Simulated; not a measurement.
C5H7NO (`Cc1cc(C)on1`), 14 atoms. Charge 0, multiplicity 1. Hardware: A = 2 threads of an AMD EPYC 7R13 on a shared host and a share of an NVIDIA H100 80 GB; B = 2 threads of an AMD EPYC 7R13 on a shared host. Correlated methods freeze the cores. Open-shell runs search over several starts.

**Question.** Give the basis size and wall time and peak host memory of each of these runs. RKS PBE-QIDH (frozen core)/def2-TZVPP energy [A]; RKS BLYP-D4/def2-TZVPP energy [A]; RHF-CCSD(T)/def2-TZVPP energy [A]; UKS B3LYP-D4/def2-TZVPP energy of the cation [A]; UHF-CCSD(T)/def2-TZVPP energy of the cation [A]; UKS B2PLYP (frozen core)/def2-TZVPP energy of the cation [A]; RKS ωB97M-V/def2-SVP energy [B]; UKS ωB97M-V/def2-TZVPP energy of the cation [A]; RHF-MP2/def2-QZVPP energy [A]; UHF-MP2/def2-QZVPP energy of the cation [A]; RKS PBE0-D4/def2-QZVPP energy [A]; RKS PBE0-D4/def2-SVP energy [B]. (An estimate is asked.)

**Answer.** The program gave: Other jobs shared the machine, so times are rough.

| level | job | functions | wall time | peak host memory (GiB) |
| --- | --- | --- | --- | --- |
| RKS BLYP-D4/def2-TZVPP | energy [A] | 315 | 2.7 s | 0.84 |
| RKS PBE0-D4/def2-SVP | energy [B] | 133 | 2.8 s | 0.35 |
| RKS PBE0-D4/def2-QZVPP | energy [A] | 609 | 4.4 s | 1.1 |
| RKS PBE-QIDH (frozen core)/def2-TZVPP | energy [A] | 315 | 5.5 s | 1.4 |
| RHF-MP2/def2-QZVPP | energy [A] | 609 | 7.5 s | 1.2 |
| RKS ωB97M-V/def2-SVP | energy [B] | 133 | 8.1 s | 0.46 |
| UHF-MP2/def2-QZVPP | energy of the cation [A] | 609 | 8.6 s | 1.3 |
| UKS B3LYP-D4/def2-TZVPP | energy of the cation [A] | 315 | 9.5 s | 0.92 |
| UKS B2PLYP (frozen core)/def2-TZVPP | energy of the cation [A] | 315 | 11 s | 1.5 |
| UKS ωB97M-V/def2-TZVPP | energy of the cation [A] | 315 | 15 s | 1.1 |
| RHF-CCSD(T)/def2-TZVPP | energy [A] | 315 | 20 s | 1.2 |
| UHF-CCSD(T)/def2-TZVPP | energy of the cation [A] | 315 | 55 s | 1.9 |

B3LYP here is the variant with VWN-RPA as its local correlation; programs differ in this.
